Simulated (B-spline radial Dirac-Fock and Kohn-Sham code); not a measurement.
**X-ray scattering factor of Lr³³⁺**

System: lawrencium as Lr³³⁺ in the configuration [Xe] 4f14 5d2.

Model: Dirac-Fock densities. Program: a radial finite-basis atomic code. f₀ is the Fourier transform of the spherical electron density, S the Waller-Hartree incoherent function, and s = sin θ/λ.

```csv
s (Å⁻¹),f₀,S
0,70.000,0.000
0.05,69.874,0.106
0.1,69.499,0.419
0.15,68.882,0.928
0.2,68.036,1.611
0.25,66.977,2.444
0.3,65.727,3.399
0.35,64.308,4.449
0.4,62.745,5.565
0.45,61.065,6.726
0.5,59.294,7.912
0.6,55.582,10.302
0.7,51.797,12.665
0.8,48.090,14.969
0.9,44.568,17.199
1,41.297,19.337
1.1,38.303,21.364
1.2,35.585,23.261
1.4,30.902,26.654
1.6,27.049,29.598
1.8,23.853,32.244
2,21.207,34.700
2.5,16.585,40.270
3,13.957,45.099
3.5,12.214,49.046
4,10.707,52.106
5,8.031,56.376
6,6.215,59.311
```

f₀ starts at the number of electrons, 70, and has fallen to half at s ≈ 1.22 Å⁻¹. The sum of ⟨r²⟩ over the electrons is 6.849 bohr².

Values without a named source are computed, but for edge energies of neutral atoms, which are taken from tables.
